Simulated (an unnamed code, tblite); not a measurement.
Removing and adding an electron: diborane mono OMe (CH₈B₂O). Total charge 0; singlet. Geometry: r2SCAN-D4/def2-SVP. The unnamed code, gas phase; energy differences of separate SCF runs; the oxidised species was run as a doublet alone; the reduced species was run as a doublet alone.

Cartesian coordinates in Å:
```
B -0.477 -0.707 0.637
O -0.276 -1.166 -0.627
C 0.341 -0.388 -1.631
H -1.012 -1.438 1.431
H 0.673 -0.166 1.230
B 0.011 0.941 1.201
H 0.549 1.710 0.448
H -0.225 1.224 2.346
H -1.106 0.546 0.688
H -0.222 0.542 -1.823
H 1.373 -0.113 -1.348
H 0.372 -0.983 -2.554
```

The xTB rows come from tblite. HOMO above LUMO, or a gap near zero within one spin, warns that the state may not be the lowest or that an electron is smeared out.

```tsv
level	−HOMO (eV)	vertical IE (eV)	−LUMO (eV)	vertical EA (eV)	HOMO–LUMO gap (eV)	IE − EA (eV)	remarks
GFN1-xTB	12.16	15.36	5.19	1.73	6.97	13.63	–
GFN2-xTB	11.04	14.00	4.78	1.09	6.26	12.91	–
PBE-D4/def2-TZVP	7.35	10.70	1.09	–	6.26	–	gap within one spin near zero (+1 doublet)
PBE-D4/def2-TZVPD	7.37	–	1.12	-0.65	6.25	–	HOMO above zero (-1 doublet)
r2SCAN-D4/def2-TZVP	7.64	10.84	0.75	–	6.88	–	–
r2SCAN-D4/def2-TZVPD	7.65	–	0.77	-0.83	6.87	–	HOMO above zero (-1 doublet)
PBE0-D4/def2-TZVP	8.80	11.02	0.11	–	8.69	–	–
PBE0-D4/def2-TZVPD	8.81	–	0.14	-0.77	8.66	–	HOMO above zero (-1 doublet)
```

   A HOMO above zero means that the electron is unbound at that level or that self-interaction error raises the level; the energy of removing that electron tells which. Raw xTB energy differences between charge states are shifted by several eV; the methods need an empirical correction for them. A negative affinity means that the extra electron isn't bound; its size then hangs on the basis.

Timing (inputs of 12 atoms): wall time on Intel Xeon Platinum 8559C. For example: PBE0-D4/def2-TZVP single point in the unnamed code (2 runs), 1.1 to 4.3 s each on 4 threads; PBE-D4/def2-TZVPD single point in the unnamed code (2 runs), 1.4 to 11 s each on 4 threads; PBE0-D4/def2-TZVPD single point in the unnamed code (2 runs), 1.8 to 19 s each on 4 threads. The hosts were shared with other jobs. The unnamed code was a development build.
